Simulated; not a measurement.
Values are calculated unless marked as measured or tabulated.
Q: Bh4+, 103 electrons, occupied as [Rn] 5f14 6d3 (the NIST ground configuration). Code: a radial shooting solver on a logarithmic mesh with Libxc functionals. Model: Dirac Kohn-Sham, exchange-only B88, spin-unpolarised, spherical densities, finite nucleus; open shells fill j = l - 1/2 first; Fermi nuclear charge, rms radius 5.97 fm (estimated from 0.836 A^(1/3) + 0.57 fm).

Spin-orbit splittings of the eigenvalues, e(l+1/2) - e(l-1/2), with zeta = 2 splitting/(2l+1) and mean radii in bohr:

shell  occ.  splitting (eV)  zeta (eV)  <r> j=l-1/2  <r> j=l+1/2
2p        6            8392       5595      0.03454      0.04705
3p        6               ?          ?       0.1074       0.1297
3d       10           362.4      145.0       0.1108       0.1171
4p        6           561.2      374.1       0.2446       0.2860
4d       10           94.88      37.95       0.2780       0.2894
4f       14           27.35      7.814       0.2696       0.2749
5p        6           154.4      102.9       0.5078       0.5919
5d       10           22.36      8.945       0.6344       0.6612
5f       14           4.101      1.172       0.8191       0.8406
6p        6           28.19      18.79        1.141        1.378
6d        3           2.312     0.9247        1.792        1.882

Estimate the 3p splitting.

A: 2008 eV (zeta = 1338 eV).

The calculation behind this took 0.18 s of wall time on one thread of AMD EPYC 7R43. The host was shared with other jobs, which can slow a run.
